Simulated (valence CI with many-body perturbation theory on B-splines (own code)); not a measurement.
Forbidden lines of Rn²²⁺

Calculated by valence CI with perturbative core correlation (CI+MBPT): four valence electrons over a frozen Dirac-Fock core [Kr] 4d10 4f14, radial functions for each j: 11 s, 11 p, 9 d, 7 f, 5 g, 2 h, 1 i, with the one-electron correlation potential Σ1 (screened to all orders), the two-electron term Σ2, the three-electron term Σ3, Breit, model QED; selected single and double excitations, second order for the rest (own B-spline code, finite nucleus).

No measured spectrum was set against this ion. As an estimate, levels hold to about 250 cm⁻¹ or 0.2 % of their energy and the worst to 1 %, as in measured heavy ions of charge 2 to 7. The list stops below the first excitations out of the core.

Lines 1 to 8 of 8 in falling wavelength, among levels below 93.939 eV, chosen from the decays that carry over 1 % of a level's rate. Wavelengths and rates use the calculated energies, so an error of 2000 cm⁻¹ moves a line at 297.2 Å by 0.59 % and its rate by three times that or more. Electric multipoles are in the length gauge, E1 and E2 with the static RPA response of the core. S is in atomic units (e²a₀⁴ for E2 and M2, e²a₀⁶ for E3), for M1 in squared Bohr magnetons. Weak lines are less certain than strong ones. Lines between different terms over intervals too small for the method are left out, as are lines whose strength nearly cancels.

Levels are named by their leading jj configuration (3d3/2^4 stands for four electrons in 3d with j = 3/2), which in mixed levels can hold well under half, so a name can repeat and another be missing.

```
λ vac (Å)                   Upper                   Lower  Type   A (s⁻¹)  S (a.u.)
    310.4  (5s^2 5p1/2 5p3/2) J=1      (5s^2 5p1/2^2) J=0    M1  4.12e+05  1.37e+00
    297.2      (5s^2 5p3/2^2) J=2  (5s^2 5p1/2 5p3/2) J=2    M1  3.47e+05  1.69e+00
    297.2      (5s^2 5p3/2^2) J=2  (5s^2 5p1/2 5p3/2) J=2    E2  5.41e+04  5.60e-01
    293.8  (5s^2 5p1/2 5p3/2) J=2      (5s^2 5p1/2^2) J=0    E2  2.91e+04  2.84e-01
    282.0      (5s^2 5p3/2^2) J=2  (5s^2 5p1/2 5p3/2) J=1    M1  3.64e+05  1.51e+00
    282.0      (5s^2 5p3/2^2) J=2  (5s^2 5p1/2 5p3/2) J=1    E2  2.71e+04  2.16e-01
    265.8      (5s^2 5p3/2^2) J=0  (5s^2 5p1/2 5p3/2) J=2    E2  1.25e+05  1.48e-01
    253.6      (5s^2 5p3/2^2) J=0  (5s^2 5p1/2 5p3/2) J=1    M1  9.23e+05  5.58e-01
```

Timing: the calculation behind this needed 71 s of wall time on one thread of Intel Xeon 6975P-C (Granite Rapids). The host was shared with other jobs.
